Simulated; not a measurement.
The numbers below are computed, except where a source is named.
Bh XVII, 91 electrons, occupied as [Rn] 5f5.

Code: a radial shooting solver on a logarithmic mesh with Libxc functionals. Model: Dirac Kohn-Sham, LDA (Slater exchange, Perdew-Wang correlation), spin-unpolarised, spherical densities, point nucleus; open shells fill j = l - 1/2 first.

Energy parts (hartree):
| part | energy |
|---|---|
| total | -41777.6359 |
| kinetic | 57755.6314 |
| electron-nucleus | -112839.8134 |
| Hartree | 13912.6417 |
| exchange-correlation | -606.0957 |

Orbitals (lengths in bohr, moments of r in powers of bohr; <r^-3> diverges for s and p1/2; r(max) is where P^2 peaks; r(90%) holds 90 % of the orbital's charge):
orbital  occ.  eigenvalue (hartree)      <r^2>  r(90%)    r(max)  <r^-3>  small-component weight
1s1/2       2             -6261.947  0.0001636  0.0201  0.005889       -                1.85e-01
2s1/2       2             -1255.154   0.002348  0.0704   0.03763       -                4.51e-02
2p1/2       2             -1215.019   0.001553  0.0600   0.02536       -                4.52e-02
2p3/2       4             -905.9712   0.002706  0.0767   0.03653   62020                3.52e-02
3s1/2       2             -341.3726    0.01543   0.172    0.1078       -                1.57e-02
3p1/2       2             -323.4499    0.01363   0.164   0.09873       -                1.57e-02
3p3/2       4             -249.4655    0.01962   0.195    0.1205   16480                1.27e-02
3d3/2       4             -223.4479    0.01444   0.173   0.09143    2977                1.26e-02
3d5/2       6             -210.1476    0.01597   0.181   0.09688    2062                1.20e-02
4s1/2       2             -104.1189    0.06960   0.355    0.2386       -                6.06e-03
4p1/2       2             -95.78112    0.06818   0.355    0.2335       -                5.95e-03
4p3/2       4             -75.01888    0.09280   0.412    0.2739    4735                4.80e-03
4d3/2       4             -62.57111    0.08877   0.410    0.2599   830.6                4.58e-03
4d5/2       6             -59.07050    0.09589   0.425    0.2705   555.7                4.33e-03
4f5/2       6             -42.71405    0.08336   0.410    0.2223   149.1                3.99e-03
4f7/2       8             -41.70030    0.08651   0.417    0.2268   136.3                3.89e-03
5s1/2       2             -35.05554     0.2694   0.690    0.4768       -                2.27e-03
5p1/2       2             -31.45541     0.2818   0.709    0.4835       -                2.16e-03
5p3/2       4             -25.50136     0.3750   0.816    0.5584    1368                1.73e-03
5d3/2       4             -20.33173     0.4200   0.874    0.5784   219.2                1.53e-03
5d5/2       6             -19.42351     0.4506   0.905    0.5994   145.3                1.44e-03
6s1/2       2             -14.48217     0.9693    1.30    0.9138       -                8.17e-04
5f5/2       5             -13.24688     0.5697    1.04    0.6415   31.07                1.11e-03
6p1/2       2             -13.06096      1.063    1.36    0.9520       -                7.53e-04
5f7/2       0             -13.04011     0.5874    1.06    0.6518   28.27                1.08e-03
6p3/2       4             -11.33775      1.365    1.54     1.087   404.3                6.19e-04

The highest occupied level is 6p3/2 at -308.52 eV. The configuration is held as typed, so some empty levels lie below it. For comparison, the ionisation energy in NIST's Atomic Spectra Database is 374 eV (theoretical). In exact Kohn-Sham theory the highest level is minus the ionisation energy, but local and semilocal functionals leave it too shallow, through self-interaction and a potential that decays too fast; potentials with the right tail come closer.

Beside tabulated values, note that spin-unpolarised runs miss the spin-polarisation part of the exchange energy of open shells.

Cost: the run behind this took 0.22 s of wall time on one thread (processor not recorded).
